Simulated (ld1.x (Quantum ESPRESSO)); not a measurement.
Pseudopotential generation for Ra (Z = 88): ultrasoft, PBEsol, fully relativistic.

```
Element                 : radium (Ra)
Generator               : ld1.x (Quantum ESPRESSO) 7.5
Type                    : ultrasoft
Functional              : PBEsol
Relativity              : fully relativistic
Frozen core             : [Xe] 4f14 5d10
Valence charge          : 10
Reference configuration : 6s2 6p6 6d0 7s1.5 7p0.5
Partial waves           : 6s (bound): rcut 2.10, rcutus 2.65 bohr; 7s (bound): rcut 2.10, rcutus 2.65 bohr; 6p (bound): rcut 2.70, rcutus 3.25 bohr; 7p (bound): rcut 2.70, rcutus 3.25 bohr; 6d (bound, empty): rcut 2.45, rcutus 3.68 bohr; 6d channel at 0.25 Ry: rcut 2.45, rcutus 3.68 bohr
Local potential         : all-electron potential smoothed inside 2.15 bohr (lloc = -1)
Core correction         : none
Augmentation charge     : built from norm-conserving waves at rcut, not smoothed further
```

Open shells are filled in proportion to 2j + 1 (rel_dist='average').

All-electron outer shells of the reference configuration (PBEsol, scalar-relativistic, ld1.x):

```json
{"shell": "5p", "level (eV)": "-160.29", "outermost node (bohr)": "0.43", "outermost maximum (bohr)": "0.77"}
{"shell": "5d", "level (eV)": "-69.90", "outermost node (bohr)": "0.46", "outermost maximum (bohr)": "0.88"}
{"shell": "6s", "level (eV)": "-35.75", "outermost node (bohr)": "0.86", "outermost maximum (bohr)": "1.51"}
{"shell": "6p", "level (eV)": "-17.30", "outermost node (bohr)": "0.98", "outermost maximum (bohr)": "1.84"}
{"shell": "7s", "level (eV)": "-3.70", "outermost node (bohr)": "1.99", "outermost maximum (bohr)": "4.05"}
{"shell": "6d", "level (eV)": "-1.79", "outermost node (bohr)": "1.22", "outermost maximum (bohr)": "2.96"}
{"shell": "7p", "level (eV)": "-1.33", "outermost node (bohr)": "2.55", "outermost maximum (bohr)": "5.67"}
```

Q: Does the generator finish with these settings?

A: Yes, a potential is produced.

Q: Is the overlap operator S = 1 + Σ q|β⟩⟨β| positive definite (Bessel basis up to 400 Ry)?

A: No: its lowest eigenvalue is -0.197, in the p1/2 channel, so the generalised eigenproblem breaks down once the basis is large enough.

Test run stopped at test 1 of 7 (negative rho).

A Bessel basis up to 400 Ry misses an occupied level by 0.63 Ry, so cutoffs and ghosts were not judged. Its overlap operator is not positive definite in a basis up to 400 Ry (lowest eigenvalue p1/2 -0.20, p3/2 -0.06), so the file is unfit for use: the generalised eigenproblem breaks down once the basis is large enough, and its test numbers describe a broken file. The potential misses its own reference levels by up to 0.9 eV.

Timing: the calculation behind this took 2.5 s of wall time on one thread (processor not recorded).
